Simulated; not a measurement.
Br$_{4}$Zr, charge -1, doublet, at a GFN2-xTB geometry (such geometries of metal compounds can be far from the true shape) (the multiplicity is a formal guess) (core potentials on Zr) (a gas-phase anion, which may not be bound at this level); SVWN5/def2-SV(P).

Starting point, a job that works:

Input for the program:
Input:
```yaml
crystal:
  periodic: [false, false, false]
  atoms:
    - {symbol: Zr, position_ang: [-0.00000000, 0.00000000, 0.00000000]}
    - {symbol: Br, position_ang: [2.01016966, -0.54772559, -1.47814287]}
    - {symbol: Br, position_ang: [0.77446030, 0.29146447, 2.41680604]}
    - {symbol: Br, position_ang: [-1.08960266, 2.16321441, -0.81176424]}
    - {symbol: Br, position_ang: [-1.69502729, -1.90695329, -0.12689892]}
basis:
  gaussian:
    orbitals: def2-SV_P_.json
hamiltonian:
  xc: {name: SVWN5}
total_charge: -1
magnetization: {spin_polarized: true, initial_magnetization: 1}
```
The basis file holds def2-SV(P) in the JSON format of the Basis Set Exchange.

It converges to -10328.49220 Eh.

Edit:
Input:
```diff
 hamiltonian:
-  xc: {name: SVWN5}
+  xc: {name: SVNW5}
 total_charge: -1
```

Predict the outcome of the edited job.

The functional is misspelt as SVNW5. The program stops before any SCF cycle: `Error: YAML parse error: error: line 13 column 7: hamiltonian.xc: no functional is named "SVNW5"; the names, which are not case-sensitive, are SVWN5, SPW92, PBE, PBE0, PBEsol, revPBE, revPBE0, RPBE, rPW86-PBE, HSE06, wPBEh, LC-wPBE, HISS, HF, BLYP, B3LYP, B3LY`.

Edit:
Input:
```diff
   gaussian:
-    orbitals: def2-SV_P_.json
+  orbitals: def2-SV_P_.json
 hamiltonian:
```

What happens when this is run?

The block under gaussian lost its indent. The program stops before any SCF cycle: `Error: YAML parse error: error: line 10 column 11: 'gaussian:' is empty; name the basis at 'orbitals', or remove the key`.

Edit:
```diff
 total_charge: -1
-magnetization: {spin_polarized: true, initial_magnetization: 1}
+magnetization: {spin_polarized: true, initial_magnetization: 3}
```

Predict the outcome of the edited job.

3 unpaired electrons were typed, another state of the same parity. The run ends without an error, but with the wrong result: -10328.32346 Eh against -10328.49220 Eh for the correct input (105.9 kcal/mol). Signs: <S^2> 3.75 in place of 0.75.

Edit:
```diff
 total_charge: -1
-magnetization: {spin_polarized: true, initial_magnetization: 1}
+magnetization: {spin_polarized: true, initial_magnetization: 2}
```

What does the program do after this edit?

initial_magnetization was given the multiplicity, not the unpaired electrons. The program stops before any SCF cycle: `Error: a molecule whose nuclei and cores have a total charge of 152 cannot have a net charge of -1 together with 2 unpaired electrons`.
